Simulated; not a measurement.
The same hydrolysis along the group Al, Ga, In.

Program: an electronic-structure code. Geometries: PBE0-D4/def2-TZVP. ΔE: electronic, gas phase. CCSD(T)/CBS is the MP2 limit (def2-TZVPP, def2-QZVPP) plus CCSD(T) − MP2 in def2-TZVPP, frozen cores. This one scheme is used for every species. Functionals use def2-TZVPP. Elements past krypton have def2 core potentials. For Ga, In outer-core shells are correlated without core-valence functions, which leaves a few kJ/mol of doubt a bond. Scalar relativity is left out up to krypton. Each species was taken in one conformer, which may not be the lowest.

| reaction | r2SCAN-D4 (eV) | PBE-D4 (eV) | MP2/CBS(def2) (eV) | CCSD(T)/CBS(def2) (eV) |
| --- | --- | --- | --- | --- |
| `[CH3][Al]([NH2])[CH2]F` + H₂O → `[CH3][Al]([NH2])[OH]` + fluoromethane | -1.66 | -1.52 | -1.69 | -1.64 |
| `[CH3][Ga]([NH2])[CH2]F` + H₂O → `[CH3][Ga]([NH2])[OH]` + fluoromethane | -0.95 | -0.85 | -0.94 | -0.91 |
| `[CH3][In]([NH2])[CH2]F` + H₂O → `[CH3][In]([NH2])[OH]` + fluoromethane | -0.76 | -0.68 | -0.79 | -0.76 |

Largest T1 diagnostic: 0.015, for `[CH3][In]([NH2])[OH]`.

Wall times of runs on species here (3 to 12 atoms): PBE-D4/def2-TZVPP single point (8 runs), 0.25 to 12 s each; PBE0-D4/def2-TZVP vibrational analysis (6 runs), 0.8 s to 2.2 min each. They ran on 2 to 4 threads of various AMD EPYC, Arm Neoverse and Intel Xeon processors (where recorded). Some hosts were shared with other jobs. The program was a development build.
